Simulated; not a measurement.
The fermium ion Fm2+ inside a hard spherical wall (all orbitals vanish at R), configuration held at [Rn] 5f12 and not refilled when levels cross. All-electron calculation, scalar-relativistic Kohn-Sham, PBE, spin-polarised, spherical densities, point nucleus; open shells are filled with parallel spins first (spin-orbit coupling, left out, can overturn this in heavy ions). Program: a radial shooting solver on a logarithmic mesh with Libxc functionals. Eigenvalues in eV for spin up, with the zero of energy where the potential of the charges vanishes at infinity; a dash marks a level that is unbound or too diffuse for the functional's potential to be trusted. A positive occupied level is held by the wall or, in an anion where self-interaction has pushed it up, behind a barrier. The pressure on the wall is -dE/dV.

R (bohr) = free: E (hartree) -34732.9607; kinetic (hartree) 42689.196; e(5d) -151.75; e(6s) -75.384; e(6p) -39.976; e(5f) -20.226; e(7s, empty) -15.839; e(6d, empty) -13.147; pressure (GPa) 0
R (bohr) = 15: E (hartree) -34732.9607; kinetic (hartree) 42689.196; e(5d) -151.75; e(6s) -75.384; e(6p) -39.976; e(5f) -20.226; e(7s, empty) -15.839; e(6d, empty) -13.147; pressure (GPa) < 0.0001
R (bohr) = 10: E (hartree) -34732.9607; kinetic (hartree) 42689.196; e(5d) -151.75; e(6s) -75.384; e(6p) -39.976; e(5f) -20.226; e(7s, empty) -15.839; e(6d, empty) -13.147; pressure (GPa) < 0.0001
R (bohr) = 8: E (hartree) -34732.9607; kinetic (hartree) 42689.196; e(5d) -151.75; e(6s) -75.384; e(6p) -39.976; e(5f) -20.226; e(7s, empty) -15.820; e(6d, empty) -13.136; pressure (GPa) 0.000565
R (bohr) = 7: E (hartree) -34732.9607; kinetic (hartree) 42689.197; e(5d) -151.75; e(6s) -75.380; e(6p) -39.973; e(5f) -20.221; e(7s, empty) -15.746; e(6d, empty) -13.096; pressure (GPa) 0.00637
R (bohr) = 5: E (hartree) -34732.9555; kinetic (hartree) 42689.247; e(5d) -151.54; e(6s) -75.208; e(6p) -39.823; e(5f) -20.030; e(7s, empty) -14.127; e(6d, empty) -12.320; pressure (GPa) 1.15
R (bohr) = 4: E (hartree) -34732.9032; kinetic (hartree) 42689.682; e(5d) -150.44; e(6s) -74.319; e(6p) -38.990; e(5f) -19.024; e(7s, empty) -8.954; e(6d, empty) -9.883; pressure (GPa) 20.6
R (bohr) = 3.5: E (hartree) -34732.7623; kinetic (hartree) 42690.711; e(5d) -148.54; e(6s) -72.805; e(6p) -37.440; e(5f) -17.272; e(7s, empty) -1.716; e(6d, empty) -6.449; pressure (GPa) 94.8
R (bohr) = 3: E (hartree) -34732.2535; kinetic (hartree) 42693.960; e(5d) -143.95; e(6s) -69.174; e(6p) -33.344; e(5f) -13.008; e(7s, empty) 14.319; e(6d, empty) 1.227; pressure (GPa) 474
R (bohr) = 2.5: E (hartree) -34730.3195; kinetic (hartree) 42704.592; e(5d) -132.91; e(6s) -60.105; e(6p) -21.985; e(5f) -2.558; e(7s, empty) 52.611; e(6d, empty) 19.896; pressure (GPa) 2670
R (bohr) = 1.5: E (hartree) -34681.2230; kinetic (hartree) 42909.584; e(5d) -35.695; e(6s) 67.364; e(6p) 146.87; e(5f) 103.85; e(7s, empty) 467.34; e(6d, empty) 244.92; pressure (GPa) 184000

Time and hardware: 11 timed runs behind this needed 0.35 to 0.7 s of wall time each (median 0.44 s), on one thread (processor not recorded).
